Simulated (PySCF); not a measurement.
**Radial density of Es⁶⁶⁺ (einsteinium, charge +66)**

UHF, [Ar] 3d10 4s2 4p3, high-spin 4S determinant. Computed with PySCF 2.14 in an uncontracted even-tempered set (17 s from 11 bohr⁻², ratio 2.5; 14 p from 15 bohr⁻², ratio 2.5; 7 d from 26 bohr⁻², ratio 2.5; 4 f from 69 bohr⁻², ratio 2.7; 4 g from 100 bohr⁻², ratio 2.7), with the spin-free X2C one-electron Hamiltonian (Gaussian nucleus).

| r (bohr) | 4πr²ρ (e/bohr) | 4πr²(ρα − ρβ) |
| --- | --- | --- |
| 0.0162 | 126.1 | 2.4538 |
| 0.0273 | 173.7 | 3.5373 |
| 0.0459 | 181.1 | 0.5559 |
| 0.0772 | 144.7 | 3.5706 |
| 0.130 | 153.8 | 2.6497 |
| 0.218 | 45.48 | 10.0417 |
| 0.367 | 11.76 | 7.8072 |
| 0.618 | 0.07321 | 0.0374 |

Densities and radii are taken from the X2C orbitals without a picture-change correction, which distorts them close to the nucleus.

Spin-orbit coupling, which splits the p, d and f shells strongly at this Z, is absent. Spin-orbit coupling is strong in this species (close to jj coupling), so the high-spin LS determinant is a model state, not a physical level.
